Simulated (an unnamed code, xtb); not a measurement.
## Two structures of ClH4InKOSi+

We compare a, a singlet given by its coordinates, with b, a singlet given by its coordinates. Both are isolated ions in the gas phase, relaxed with B3LYP-D3(BJ)/def2-SVP.

a (Å):

```xyz
9

Cl   -3.3448    0.6146    2.0276
In   -0.8065    1.5813    1.6691
K    -5.8837    0.4915    3.3453
O    -1.2349   -0.1710   -0.0678
Si   -0.5232   -0.9820   -1.3934
H     0.8312   -0.3868   -1.4862
H    -1.3224   -0.7215   -2.6186
H    -0.4644   -2.4388   -1.1067
H    -2.1457   -0.3964    0.1973
```

Close contacts (Å): Cl1–In2 2.74, Cl1–K3 2.86, In2–O4 2.50, O4–Si5 1.71, O4–H9 0.97, Si5–H6 1.48, Si5–H7 1.49, Si5–H8 1.49.

b (Å):

```xyz
9

Cl   -2.3763   -0.4464   -2.4211
In   -3.6595   -2.1886   -3.8535
K    -0.8191    1.9157   -1.3765
O    -1.3899    0.2700    0.5298
Si   -1.2741   -0.0906    2.1902
H    -0.5409   -1.3698    2.3824
H    -2.6333   -0.1797    2.7864
H    -1.8666   -0.3754   -0.0221
H    -0.5144    1.0547    2.7509
```

Close contacts (Å): Cl1–In2 2.59, Cl1–K3 3.02, K3–O4 2.58, O4–Si5 1.70, O4–H8 0.97, Si5–H6 1.49, Si5–H7 1.49, Si5–H9 1.48.

Question: Which of the two would you expect CCSD(T)/def2-SVP + ΔMP2/def2-TZVPP electronic energies to favour?

Answer: Structure b; the calculation gives E(b) − E(a) = −1.78 kcal/mol.

Level by level:

```
                             level               geometry  E(b) − E(a) (kcal/mol)  departure from the last row (kcal/mol)  job, with rough time for the two
             B3LYP-D3(BJ)/def2-SVP  B3LYP-D3(BJ)/def2-SVP                     −1.34                                   +0.44             optimisation, 4.1 min
                       HF/def2-SVP  B3LYP-D3(BJ)/def2-SVP                     −2.50                                   −0.72           part of the CCSD(T) run
                      MP2/def2-SVP  B3LYP-D3(BJ)/def2-SVP                     −1.66                                   +0.12           part of the CCSD(T) run
                  CCSD(T)/def2-SVP  B3LYP-D3(BJ)/def2-SVP                     −2.14                                   −0.35                      single point
CCSD(T)/def2-SVP + ΔMP2/def2-TZVPP  B3LYP-D3(BJ)/def2-SVP                     −1.78                                                        single point, 53 s
```

None of the levels shown reverses the order. The largest departure from CCSD(T)/def2-SVP + ΔMP2/def2-TZVPP is that of HF/def2-SVP, 0.72 kcal/mol. Levels run at GFN2-xTB geometries aren't shown. The last row adds to CCSD(T) the change of the MP2 difference between the two basis sets, here +0.35 kcal/mol.

With harmonic frequencies from B3LYP-D3(BJ)/def2-SVP (ideal gas, rigid rotor, one conformer each, 298.15 K, 1 atm): on the last row, ΔE + ΔZPE = −1.68 kcal/mol. A mode under 50 cm⁻¹ makes harmonic enthalpies and free energies unreliable, so none is given.

The correlated steps freeze 20 core orbitals; the filled d shell of In is correlated; the last core shell of K is correlated, in a basis made for valence electrons. Atoms past krypton carry core potentials in the def2 sets and no spin–orbit term is included. Programs: unnamed code; the last row on 2 threads of Arm Neoverse V2 on a shared host.

Timing: 14 timed runs behind this (inputs of 9 atoms), on 2 threads of Arm Neoverse V2. The machines were shared with other jobs. The unnamed code was a development build.
